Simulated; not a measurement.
Values are calculated unless marked as measured or tabulated.
Neutral americium, 95 electrons, occupied as [Rn] 5f6 7s2 7p1 (not the ground configuration). Level of theory: scalar-relativistic Kohn-Sham, r2SCAN, spin-polarised, spherical densities, finite nucleus; open shells are filled with parallel spins first (spin-orbit coupling, left out, can overturn this in heavy ions); meta-GGA in the generalised Kohn-Sham scheme; Fermi nuclear charge, rms radius 5.9048 fm (a radial shooting solver on a logarithmic mesh with Libxc functionals).

Normalised radial functions P(r) = r R(r), r in bohr:

r,5f up
0.000869,0.0000
0.00102,0.0000
0.001206,0.0000
0.001416,0.0000
0.001675,0.0000
0.001981,0.0000
0.002325,0.0000
0.00275,0.0000
0.003227,0.0000
0.003817,0.0000
0.00448,0.0000
0.005299,0.0000
0.006268,0.0000
0.007356,0.0001
0.008702,0.0001
0.01021,0.0002
0.01208,0.0003
0.01418,0.0005
0.01677,0.0010
0.01984,0.0018
0.02328,0.0030
0.02754,0.0053
0.03232,0.0090
0.03823,0.0153
0.04486,0.0249
0.05307,0.0405
0.06277,0.0643
0.07367,0.0970
0.08714,0.1442
0.1023,0.2025
0.121,0.2761
0.142,0.3521
0.1679,0.4267
0.1986,0.4780
0.2331,0.4855
0.2758,0.4298
0.3236,0.3046
0.3828,0.1000
0.4492,-0.1467
0.5314,-0.4256
0.6286,-0.6793
0.7377,-0.8576
0.8727,-0.9529
1.024,-0.9539
1.211,-0.8770
1.422,-0.7541
1.682,-0.6003
1.989,-0.4456
2.334,-0.3147
2.762,-0.2040
3.241,-0.1261
3.834,-0.0717
4.499,-0.0391
5.322,-0.0190
6.295,-0.0082
7.387,-0.0033
8.739,-0.0011
10.26,-0.0003
12.13,-0.0001
14.24,0.0000
16.84,0.0000

5f up: eigenvalue -10.244 eV, 1 radial node at r = 0.410 bohr, <r> = 1.25 bohr, 90 % of the charge inside 1.98 bohr.

Timing: the calculation behind this took 0.52 s of wall time on one thread (processor not recorded).
